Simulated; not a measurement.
V X, configuration [Ne] 3s2 3p2 (the NIST ground configuration). Method: Dirac Kohn-Sham, BLYP, spin-unpolarised, spherical densities, point nucleus; open shells are shared between the two j in proportion to 2j + 1; speed of light set to 205.554 atomic units (1.5 times the physical value, a model run); computed with a radial shooting solver on a logarithmic mesh with Libxc functionals.

Spin-orbit splittings of the eigenvalues, e(l+1/2) - e(l-1/2), with zeta = 2 splitting/(2l+1) and mean radii in bohr:

shell	occ.	splitting (eV)	zeta (eV)	<r> j=l-1/2	<r> j=l+1/2
2p	6	3.179	2.119	0.2715	0.2727
3p	2	0.5478	0.3652	0.8492	0.8514

The run behind this took 0.06 s of wall time on one thread (processor not recorded).
